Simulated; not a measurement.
Reactions of BH$_{7}$O$_{2}$Si$_{2}$ (`O[SiH2]BO[SiH3]`).

Gas-phase electronic energies from the program, PBE0-D4/def2-TZVP geometries. CBS: MP2 limit from def2 TZ/QZ plus the TZ coupled-cluster correction, frozen cores. This one scheme is used for every species. Double bonds are as drawn, so ΔE can hold a change between cis and trans. Functionals use def2-TZVPP. For As outer-core shells are correlated without core-valence functions, which leaves a few kJ/mol of doubt a bond. Scalar relativity is left out up to krypton. One conformer a species, not always the lowest.

```csv
reaction,CCSD(T)/CBS(def2) (kJ/mol)
`O[SiH2]BO[SiH3]` + `O[SiH](O)CCl` → `[SiH3]OBCl` + `O[SiH2]C[SiH](O)O`,-229
`O[SiH2]BO[SiH3]` + `N=C[SiH3]` → `B[SiH2]O` + `N=C([SiH3])O[SiH3]`,139
`O[SiH2]BO[SiH3]` + `F[SiH2]O[SiH3]` → `[SiH3]OBO[SiH3]` + `O[SiH2][SiH2]F`,-28
`O[SiH2]BO[SiH3]` + `FBS` → `O[SiH2]SBF` + `BO[SiH3]`,?
`O[SiH2]BO[SiH3]` + `O[SiH2]/C=C/[SiH3]` → `O[SiH2]/C=C\[SiH2]O` + `[SiH3]BO[SiH3]`,-18
`O[SiH2]BO[SiH3]` + `C[SiH](O)O` → `O[SiH2]C[SiH](O)O` + `BO[SiH3]`,?
`O[SiH2]BO[SiH3]` + `CN(C)CO` → `OCBO[SiH3]` + `CN(C)[SiH2]O`,-123
`O[SiH2]BO[SiH3]` + `N[AsH2]` → `O[SiH2][AsH2]` + `NBO[SiH3]`,?
`O[SiH2]BO[SiH3]` + `C=C[SiH3]` → `BO[SiH3]` + `C=C[SiH2][SiH2]O`,-24
`O[SiH2]BO[SiH3]` + `COCF` → `C[SiH2]O` + `FCOBO[SiH3]`,-257
```

Fill in the missing values. (An estimate is asked.)

The program gave: `O[SiH2]BO[SiH3]` + `FBS` → `O[SiH2]SBF` + `BO[SiH3]`: -97.3 kJ/mol; `O[SiH2]BO[SiH3]` + `C[SiH](O)O` → `O[SiH2]C[SiH](O)O` + `BO[SiH3]`: -51.1 kJ/mol; `O[SiH2]BO[SiH3]` + `N[AsH2]` → `O[SiH2][AsH2]` + `NBO[SiH3]`: -227.7 kJ/mol.

Largest T1 diagnostic: 0.014, for `N=C([SiH3])O[SiH3]`.

Wall-clock times of runs on species here (5 to 14 atoms): PBE0-D4/def2-TZVPP single point (28 runs), 0.65 to 51 s each on 2 to 4 threads, plus one NVIDIA H100 GPU for 2 of the runs; PBE0-D4/def2-TZVP vibrational analysis (19 runs), 15 s to 4 min each on 2 to 4 threads. They ran on various AMD EPYC, Arm Neoverse and Intel Xeon processors (where recorded). Some hosts and some GPUs were shared with other jobs. The program was a development build.
